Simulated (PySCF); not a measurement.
Here is a job for PySCF on planar B(H)(Cl)(NH2) with one N–H bond stretched 1.4-fold. From the default starting orbitals, the CASSCF active pair settles on a B–N bond with σ and π mixed (a symmetry-broken solution), not on the stretched N–H bond. Lower CASSCF solutions weren't searched for.
```python
from pyscf import gto, scf, mcscf, mrpt
import numpy

mol = gto.Mole()
mol.atom = '''
    B    -0.742075   -0.145454    0.168473
    H    -1.484232   -0.773562    0.818494
    Cl    0.957186   -0.371893    0.340916
    N    -1.191549    0.786020   -0.746715
    H    -2.552450    1.060182   -0.977420
    H    -0.573090    1.339033   -1.317921
'''
mol.basis = '6-31g'
mol.charge = 0
mol.spin = 0
mol.verbose = 4
mol.build()

mf = scf.RHF(mol)
mf.kernel()
mc = mcscf.CASSCF(mf, 2, 2)
mc.fix_spin_(ss=0.0)
mc.kernel()
occ = numpy.linalg.eigvalsh(mc.fcisolver.make_rdm1(mc.ci, mc.ncas, mc.nelecas))[::-1]
ss = mc.fcisolver.spin_square(mc.ci, mc.ncas, mc.nelecas)[0]
print('natural occupations', occ.round(4), ' <S^2>', round(ss, 4))
e2 = mrpt.NEVPT(mc).kernel()
print('E(NEVPT2) = %.10f' % (mc.e_tot + e2))
```

Predict the total energy from CASSCF(2,2)+NEVPT2/6-31G (PySCF).

-540.5414 Eh

Give the natural occupations of the active orbitals at the level CASSCF(2,2)+NEVPT2/6-31G.

1.98, 0.02

Estimate the NEVPT2 correction that CASSCF(2,2)+NEVPT2/6-31G returns for this input.

-0.2074 Eh

Predict the nuclear repulsion energy from CASSCF(2,2)+NEVPT2/6-31G.

85.2568 Eh

Estimate the SCF-reference HOMO energy that CASSCF(2,2)+NEVPT2/6-31G returns for this input.

-11.56 eV

Estimate the SCF-reference Mulliken (on the basis functions themselves) charges in atom order that CASSCF(2,2)+NEVPT2/6-31G returns for this input.

B1 0.48, H2 -0.03, Cl3 -0.23, N4 -0.91, H5 0.32, H6 0.37
